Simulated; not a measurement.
Neutral flerovium, 114 electrons, occupied as [Rn] 5f14 6d10 7s1.5 7p2 7d0.5 (fractional occupations, a model configuration). All-electron calculation, non-relativistic Kohn-Sham, XLYP, spin-polarised, spherical densities, point nucleus; open shells are filled with parallel spins first (spin-orbit coupling, left out, can overturn this in heavy ions); relativity is left out, which matters for an element this heavy. Program: a radial shooting solver on a logarithmic mesh with Libxc functionals.

Local quantities along the radius. ELF = 1/(1 + alpha^2) is the electron localisation function; alpha = (tau - tau_W)/tau_unif compares the Pauli kinetic energy density with that of the uniform gas (summed over spins); -r V(r) is the screened charge that the Kohn-Sham potential of spin up presents (atomic units); 4 pi r^2 rho is in e/bohr; r v_xc is r times the local exchange-correlation potential of spin up (hartree bohr).

r (bohr)	ELF	alpha	-r V(r)	4 pi r^2 rho	r v_xc
0.001296	0.999	0.03134	113.0	16.93	-0.1600
0.001558	0.999	0.03397	112.8	23.04	-0.1813
0.001858	0.999	0.03726	112.6	30.60	-0.2044
0.002233	0.998	0.04183	112.3	40.59	-0.2319
0.002663	0.998	0.04777	111.9	52.35	-0.2612
0.003201	0.997	0.05641	111.5	66.95	-0.2949
0.003817	0.995	0.06823	111.0	82.82	-0.3298
0.004588	0.993	0.08651	110.4	100.6	-0.3681
0.005515	0.987	0.1148	109.7	118.2	-0.4071
0.006577	0.976	0.1581	108.9	132.9	-0.4435
0.007905	0.948	0.2331	108.0	144.1	-0.4787
0.009427	0.888	0.3549	106.9	149.1	-0.5076
0.01133	0.755	0.5691	105.5	148.4	-0.5316
0.01351	0.564	0.8800	104.1	144.0	-0.5494
0.01624	0.393	1.243	102.3	140.6	-0.5667
0.01937	0.339	1.397	100.4	144.3	-0.5936
0.02328	0.407	1.208	98.09	159.7	-0.6567
0.02776	0.550	0.9045	95.62	183.7	-0.7492
0.03337	0.672	0.6987	92.69	208.7	-0.8435
0.03979	0.693	0.6660	89.53	220.6	-0.9083
0.04782	0.600	0.8157	85.84	214.8	-0.9434
0.05749	0.448	1.109	81.77	200.5	-0.9591
0.06855	0.400	1.225	77.53	197.3	-1.000
0.0824	0.510	0.9803	72.78	212.3	-1.116
0.09825	0.635	0.7587	67.92	225.8	-1.231
0.1181	0.615	0.7904	62.55	213.3	-1.275
0.1408	0.445	1.116	57.19	182.6	-1.252
0.1693	0.382	1.272	51.47	167.7	-1.276
0.2019	0.559	0.8891	46.05	178.3	-1.436
0.2426	0.703	0.6500	40.47	173.6	-1.537
0.2893	0.604	0.8099	35.31	130.2	-1.454
0.3478	0.282	1.597	30.12	82.96	-1.272
0.418	0.362	1.327	25.27	74.75	-1.323
0.4985	0.672	0.6985	20.99	83.12	-1.552
0.5992	0.688	0.6735	16.83	72.34	-1.559
0.7145	0.481	1.039	13.38	48.29	-1.415
0.8588	0.328	1.430	10.37	31.08	-1.286
1.024	0.488	1.024	8.056	25.03	-1.310
1.231	0.677	0.6909	6.074	20.41	-1.327
1.468	0.647	0.7393	4.559	14.16	-1.241
1.764	0.458	1.088	3.381	8.075	-1.102
2.104	0.298	1.535	2.584	4.449	-0.9913
2.529	0.315	1.474	2.018	2.597	-0.9364
3.016	0.493	1.014	1.641	1.705	-0.9113
3.625	0.622	0.7791	1.316	1.065	-0.8397
4.357	0.520	0.9603	1.043	0.5798	-0.7265
5.195	0.228	1.840	0.8326	0.2804	-0.6102
6.245	0.047	4.511	0.6725	0.1237	-0.5134
7.447	0.016	7.835	0.5684	0.06562	-0.4535
8.951	0.015	8.036	0.4977	0.04468	-0.4198
10.67	0.018	7.306	0.4627	0.03493	-0.4130
12.83	0.017	7.579	0.4199	0.02546	-0.3922
15.3	0.012	8.960	0.3726	0.01638	-0.3587
18.39	0.007	12.12	0.3284	0.008655	-0.3227
21.93	0.003	18.28	0.3104	0.003914	-0.3084
26.36	0.001	33.30	0.3160	0.001325	-0.3156
31.43	0.000	78.67	0.1865	0.0003060	-0.1864

On this mesh the ELF has minima near r = 0.019, 0.069, 0.17, 0.35, 0.86, 2.1 bohr, which separate the shells, and maxima near 0.040 (0.69), 0.098 (0.63), 0.24 (0.70), 0.60 (0.69), 1.2 (0.68), 3.6 (0.62).

Timing: the calculation behind this needed 0.33 s on one thread of Arm Neoverse V2. The host was shared with other jobs, which can slow a run.
